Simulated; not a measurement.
The numbers below are computed, except where a source is named.
Ir2+, 75 electrons, occupied as [Xe] 4f14 5d6.75 6p0.25 (fractional occupations, a model configuration).

Code: a radial shooting solver on a logarithmic mesh with Libxc functionals. Model: Dirac Kohn-Sham, AM05, spin-unpolarised, spherical densities, point nucleus; open shells are shared between the two j in proportion to 2j + 1.

Energy parts (eV):
total: -485647.55
kinetic: 553502.03
electron-nucleus: -1217900.83
Hartree: 187964.81
exchange-correlation: -9213.55

Orbitals (lengths in bohr, moments of r in powers of bohr; <r^-3> diverges for s and p1/2; r(90%) holds 90 % of the orbital's charge):
orbital       occ.  eigenvalue (eV)  r(90%)  <r^-3>
1s1/2            2        -75982.00  0.0318       -
2s1/2            2        -13298.73   0.114       -
2p1/2            2        -12740.90   0.100       -
2p3/2            4        -11115.12   0.111   18730
3s1/2            2        -3124.253   0.280       -
3p1/2            2        -2874.394   0.271       -
3p3/2            4        -2518.473   0.293    4307
3d3/2            4        -2101.081   0.265   749.8
3d5/2            6        -2024.113   0.272   628.4
4s1/2            2        -680.6880   0.608       -
4p1/2            2        -575.3707   0.621       -
4p3/2            4        -490.9861   0.669    1022
4d3/2            4        -318.3168   0.706   158.2
4d5/2            6        -302.6503   0.723   129.6
4f5/2            6         -82.7919   0.862   25.76
4f7/2            8         -79.6686   0.875   24.50
5s1/2            2        -116.7223    1.40       -
5p1/2            2         -83.5595    1.54       -
5p3/2            4         -69.8462    1.69   163.1
5d3/2          2.7         -26.1910    2.42   14.10
5d5/2         4.05         -24.8370    2.50   11.21
6s1/2            0         -22.0141    3.65       -
6p1/2    0.0833333         -15.4360    4.40       -
6p3/2     0.166667         -13.9825    4.77   17.53

The highest occupied level is 6p3/2 at -13.983 eV. The configuration is held as typed, so some empty levels lie below it. Summed over all electrons, <r^2> = 44.21 bohr^2, which gives a Langevin (diamagnetic) susceptibility term of -35 x 10^-6 cm^3/mol. The density falls to 0.001 e/bohr^3 at r = 3.75 bohr.

Time and hardware: the run behind this took 0.29 s of wall time on one thread (processor not recorded).
